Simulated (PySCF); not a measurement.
Geometry (Å), atoms numbered from 1 in this order:
```xyz
28

C    -2.943    1.778    0.742
C    -1.921    0.871    0.133
C    -0.624    1.206   -0.011
C     0.370    0.275   -0.653
C     1.746    0.187    0.026
C     2.654   -0.782   -0.724
C     2.426    1.549    0.152
Ge   -0.675   -1.411   -0.681
C    -0.251   -2.565    0.838
C    -2.378   -0.478   -0.369
H    -3.424    1.297    1.611
H    -3.751    2.001    0.025
H    -2.505    2.730    1.074
H    -0.289    2.194    0.325
H     0.538    0.591   -1.703
H     1.595   -0.207    1.049
H     2.837   -0.425   -1.752
H     2.213   -1.788   -0.801
H     3.631   -0.884   -0.228
H     1.843    2.249    0.767
H     3.420    1.452    0.618
H     2.565    2.009   -0.841
H    -0.605   -2.204   -2.004
H    -0.320   -1.983    1.770
H     0.761   -2.988    0.765
H    -0.969   -3.397    0.893
H    -3.033   -0.987    0.358
H    -2.966   -0.374   -1.299
```

Geometry: PBE0-D3(BJ)/def2-SVP; GIAO absolute shieldings from PySCF 2.14, gas phase, non-relativistic, averaged over equivalent atoms.

At B97-2/pcSseg-1 (284 basis functions, 3.4 min wall time on 1 thread of an AMD EPYC, shared host):
| atoms | σ (ppm) |
| --- | --- |
| C2 | 39.3 |
| C3 | 49.0 |
| C4 | 140.9 |
| C5 | 151.9 |
| C6 | 156.9 |
| C1 | 158.3 |
| C7 | 160.1 |
| C10 | 161.0 |
| C9 | 190.2 |
| Ge8 | 1347.3 |
| H14 | 25.55 |
| H23 | 26.67 |
| H11/H12/H13 | 29.53 |
| H15 | 29.70 |
| H28 | 29.75 |
| H16 | 30.16 |
| H27 | 30.26 |
| H20/H21/H22 | 30.28 |
| H17/H18/H19 | 30.48 |
| H24/H25/H26 | 31.19 |

Estimate the result of repeating the calculation with PBE0/pcSseg-1.

Answers


```csv
atoms,σ at PBE0/pcSseg-1,change
C2,36.9,-2.4
C3,46.6,-2.4
C4,141.1,+0.2
C5,152.8,+0.9
C6,157.5,+0.6
C1,159.1,+0.8
C7,160.8,+0.7
C10,161.6,+0.6
C9,192.0,+1.8
Ge8,1357.4,+10.1
H14,25.41,-0.14
H23,26.51,-0.16
H11/H12/H13,29.42,-0.11
H15,29.59,-0.11
H28,29.64,-0.11
H16,30.05,-0.11
H27,30.15,-0.11
H20/H21/H22,30.18,-0.10
H17/H18/H19,30.39,-0.09
H24/H25/H26,31.10,-0.09
```

The largest change is at Ge8 (germanium bonded to 3 C, H, in a 5-membered ring). Cost: 284 basis functions, 4.2 min wall time on 1 thread of an AMD EPYC, shared host. The order of the carbon signals is the same at both levels.

Relativistic effects, spin–orbit coupling among them, are left out; they matter for Ge and for the light atoms bonded to it.
